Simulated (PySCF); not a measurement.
This PySCF input asks for the NMR shieldings of `InChI=1S/C2H4BNO2/c1-6-3(5)2-4/h5H,1H3`; the geometry comes from GFN2-xTB.

```python
import basis_set_exchange as bse
import numpy as np
from pyscf import gto, dft
from pyscf.prop import nmr

atoms = """
C     1.666352   -0.300856   -0.076447
O     0.579637    0.591813    0.042532
B    -0.700314    0.205673    0.072150
O    -1.063621   -1.101390   -0.009023
C    -1.757205    1.335168    0.216265
N    -2.579543    2.126286    0.326184
H     2.434396    0.013955    0.631591
H     2.064044   -0.238293   -1.091671
H     1.362300   -1.327355    0.132549
H    -1.997164   -1.300347    0.027659
"""
names = dict.fromkeys(["C", "O", "B", "N", "H"], "pcSseg-1")
basis = {el: gto.basis.parse(bse.get_basis(n, elements=[el], fmt="nwchem")) for el, n in names.items()}
mol = gto.M(atom=atoms, basis=basis, charge=0, verbose=0)
mf = dft.RKS(mol, xc="PBE0")
mf.grids.level = 2
mf.grids.alignment = dft.numint.BLKSIZE   # the property module wants whole blocks of grid points
mf.conv_tol = 1e-9
mf.kernel()

calc = nmr.RKS(mf)   # GIAO
C = mf.mo_coeff
Co = C[:, mf.mo_occ > 0]
resp = mf.gen_response(singlet=True, hermi=2)
def vind(x):   # induced exchange potential for any number of trial vectors
    d = np.einsum("pi,xij,qj->xpq", C, 2 * x.reshape(-1, C.shape[1], Co.shape[1]), Co, optimize=True)
    return np.einsum("xpq,pi,qj->xij", resp(d - d.transpose(0, 2, 1)), C, Co, optimize=True).ravel()
mo1, _ = nmr.rhf.solve_mo1(calc, with_cphf=vind)
sigma = calc.kernel(mo1)
for i, s in enumerate(sigma):   # ppm
    w = np.linalg.eigvalsh((s + s.T) / 2)
    print("%2d %-2s iso %8.1f  s11 %8.1f  s22 %8.1f  s33 %8.1f" % (i, mol.atom_pure_symbol(i), w.mean(), *w))
```

Problem. What are the results?

Solution. 
```
 0 C  iso    133.1  s11    100.9  s22    115.5  s33    182.8
 1 O  iso    220.0  s11     74.1  s22    234.8  s33    351.1
 2 B  iso     85.3  s11     59.4  s22     95.6  s33    101.0
 3 O  iso    205.0  s11     68.9  s22    256.4  s33    289.6
 4 C  iso     62.2  s11    -55.3  s22    -47.4  s33    289.4
 5 N  iso    -74.7  s11   -278.1  s22   -241.8  s33    295.9
 6 H  iso     27.8  s11     23.7  s22     25.9  s33     33.8
 7 H  iso     27.9  s11     23.8  s22     25.7  s33     34.0
 8 H  iso     27.1  s11     22.8  s22     26.7  s33     31.9
 9 H  iso     26.9  s11     21.9  s22     23.3  s33     35.4
```

These numbers come from an equivalent density-fitted implementation of the same equations, which agrees with the script to about 0.01 ppm for H and up to a few tenths of a ppm for heavy atoms, so last digits may differ.

Size and cost of the density-fitted run: 122 basis functions, 7.2 s wall time on 1 thread of an Arm Neoverse V2, shared host.
